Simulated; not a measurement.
Species: No II. Configuration: [Rn] 5f14 7s1. Calculated with a radial shooting solver on a logarithmic mesh with Libxc functionals: Dirac Kohn-Sham, PBE, spin-unpolarised, spherical densities, point nucleus.

Unscreened Slater integrals over Kohn-Sham orbitals (eV). Large and small components are both included.

integral           value
F0(7s1/2,7s1/2)   7.1969
F0(7s1/2,5f7/2)   9.1412
G3(7s1/2,5f7/2)  0.49465
F0(7s1/2,5f5/2)   9.1704
G3(7s1/2,5f5/2)  0.44921
F0(7s1/2,6p3/2)   8.7926
G1(7s1/2,6p3/2)   1.2183
F0(5f7/2,5f7/2)   23.185
F2(5f7/2,5f7/2)   11.290
F4(5f7/2,5f7/2)   7.3231
F6(5f7/2,5f7/2)   5.3633
F0(5f7/2,5f5/2)   23.636
F2(5f7/2,5f5/2)   11.536
F4(5f7/2,5f5/2)   7.4927
G2(5f7/2,5f5/2)   11.514
G4(5f7/2,5f5/2)   7.4812
G6(5f7/2,5f5/2)   5.4833
F0(5f7/2,6p3/2)   17.203
F2(5f7/2,6p3/2)   7.0944
G2(5f7/2,6p3/2)   4.3903
G4(5f7/2,6p3/2)   3.2325
F0(5f5/2,5f5/2)   24.110
F2(5f5/2,5f5/2)   11.808
F4(5f5/2,5f5/2)   7.6830
F0(5f5/2,6p3/2)   17.378
F2(5f5/2,6p3/2)   7.0072
G2(5f5/2,6p3/2)   4.1403
G4(5f5/2,6p3/2)   3.0794
F0(6p3/2,6p3/2)   14.899
F2(6p3/2,6p3/2)   8.0829

Time and hardware: the run behind this needed 0.37 s on one thread (processor not recorded).
